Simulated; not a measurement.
The phosphorus ion P2+, configuration [Ne] 3s2 4f1 (not the ground configuration). All-electron calculation, Dirac Kohn-Sham, RPBE, spin-unpolarised, spherical densities, point nucleus; open shells fill j = l - 1/2 first. Program: a radial shooting solver on a logarithmic mesh with Libxc functionals.

Spin-orbit splittings of the eigenvalues, e(l+1/2) - e(l-1/2), with zeta = 2 splitting/(2l+1) and mean radii in bohr:

| shell | occ. | splitting (eV) | zeta (eV) | <r> j=l-1/2 | <r> j=l+1/2 |
|---|---|---|---|---|---|
| 2p | 6 | 0.9234 | 0.6156 | 0.4813 | 0.4834 |
| 3p | 0 | 0.09132 | 0.06088 | 1.855 | 1.859 |
| 3d | 0 | 0.004147 | 0.001659 | 2.318 | 2.318 |
| 4f | 1 | 0.0001125 | 0.00003214 | 5.781 | 5.781 |

Cost: the run behind this took 0.09 s of wall time on one thread (processor not recorded).
